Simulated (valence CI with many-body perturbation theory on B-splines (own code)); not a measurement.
The numbers below are computed, except where a source is named.
Rg⁴⁸⁺ in three bases

Level of theory: relativistic CI+MBPT: three valence electrons over a frozen Dirac-Fock core [Kr] 4d10 4f14, radial functions for each j: 9 s, 9 p, 8 d, 6 f, 3 g, 1 h, with the one-electron correlation potential Σ1 (screened to all orders), the two-electron term Σ2, the three-electron term Σ3, Breit, model QED; selected single and double excitations, second order for the rest, scaled by the run's own slope (own B-spline code, finite nucleus).

The last digits are not significant, and no measured levels were compared; by estimate large intervals hold to a few tenths of a per cent, small ones and those within an open d or f shell to about a per cent. The list stops below the first excitations out of the core. The start configuration was taken from a lighter ion of the sequence.

The reference run has the lowest level (5s^2 5p1/2) J=1/2 and an ionisation energy of 2268.57 eV. Its largest variational space holds 4161 state functions.

Levels are named by their leading jj configuration (3d3/2^4 stands for four electrons in 3d with j = 3/2), which in mixed levels can hold well under half, so a name can repeat and another be missing. Letters in brackets count levels of one name in rising energy.

Changed runs:
A. basis 6 s, 6 p, 5 d, 3 f, 1 g
B. basis 5 s, 5 p, 4 d, 2 f

Excitation energies of the reference run in cm⁻¹, and shifts in cm⁻¹:

```
                     Level  Reference       A      B
        (5s 5p1/2^2) J=1/2     893876     +14    +67
        (5s^2 5p3/2) J=3/2    2082490    -109   -200
(5s 5p1/2 5p3/2) J=3/2 [a]    2876790    -285   -650
    (5s 5p1/2 5p3/2) J=5/2    2939120    -139   -219
(5s 5p1/2 5p3/2) J=3/2 [b]    3012820     -30    +91
    (5s 5p1/2 5p3/2) J=1/2    3017840     -45    +17
    Ionisation energy (eV)    2268.57  -0.046  -0.10
```

Cost: 3 timed runs behind this took 62 to 82 s of wall time each, on one thread of Arm Neoverse V1. The hosts were shared with other jobs, which can slow a run.
